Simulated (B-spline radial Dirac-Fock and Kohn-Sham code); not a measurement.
**Photoelectron lines of Fr⁷⁺ at 6000 eV**

System: francium as Fr⁷⁺ in the configuration [Xe] 4f14 5d10 6s2.

These are calculated numbers from a radial atomic solver; the model is independent-particle photoionisation in a Dirac-Hartree-Slater potential with a Latter tail, all multipoles, thresholds from Dirac-Fock ΔSCF. The asymmetry parameter β is from the dipole term alone. Kinetic energies are from the vacuum level.

The last column is dσ/dΩ = σ/(4π) · [1 − (β/2) P₂(cos θ)] at θ = 90° from the beam of unpolarised light.

| subshell | electrons | binding (eV) | kinetic (eV) | σ (kb) | β | dσ/dΩ (kb/sr) |
| --- | --- | --- | --- | --- | --- | --- |
| M1 (3s) | 2 | 4748.4 | 1251.6 | 11.1 | 1.83 | 1.28 |
| M2 (3p1/2) | 2 | 4415.9 | 1584.1 | 16.5 | 1.44 | 1.78 |
| M3 (3p3/2) | 4 | 3757.3 | 2242.7 | 36.2 | 1.53 | 3.98 |
| M4 (3d3/2) | 4 | 3225.7 | 2774.3 | 38.9 | 1.23 | 4.05 |
| M5 (3d5/2) | 6 | 3090.5 | 2909.5 | 51.9 | 1.23 | 5.40 |
| N1 (4s) | 2 | 1249.9 | 4750.1 | 3.60 | 1.86 | 0.420 |
| N2 (4p1/2) | 2 | 1102.4 | 4897.6 | 4.63 | 1.68 | 0.524 |
| N3 (4p3/2) | 4 | 934.3 | 5065.7 | 9.13 | 1.74 | 1.04 |
| N4 (4d3/2) | 4 | 696.5 | 5303.5 | 7.35 | 1.40 | 0.790 |
| N5 (4d5/2) | 6 | 665.2 | 5334.8 | 9.76 | 1.31 | 1.03 |
| N6 (4f5/2) | 6 | 351.8 | 5648.2 | 1.85 | 0.94 | 0.182 |
| N7 (4f7/2) | 8 | 344.4 | 5655.6 | 2.27 | 0.91 | 0.222 |
| O1 (5s) | 2 | 328.4 | 5671.6 | 0.901 | 1.87 | 0.105 |
| O2 (5p1/2) | 2 | 271.9 | 5728.1 | 1.04 | 1.71 | 0.119 |
| O3 (5p3/2) | 4 | 236.0 | 5764.0 | 1.99 | 1.77 | 0.228 |
| O4 (5d3/2) | 4 | 151.2 | 5848.8 | 1.24 | 1.42 | 0.133 |
| O5 (5d5/2) | 6 | 146.1 | 5853.9 | 1.63 | 1.31 | 0.172 |
| P1 (6s) | 2 | 105.7 | 5894.3 | 0.208 | 1.87 | 0.0243 |

Branching ratios of the spin-orbit partners (statistical value in brackets): 3p 2.19 (2.00), 3d 1.33 (1.50), 4p 1.97 (2.00), 4d 1.33 (1.50), 4f 1.23 (1.33), 5p 1.90 (2.00), 5d 1.32 (1.50).
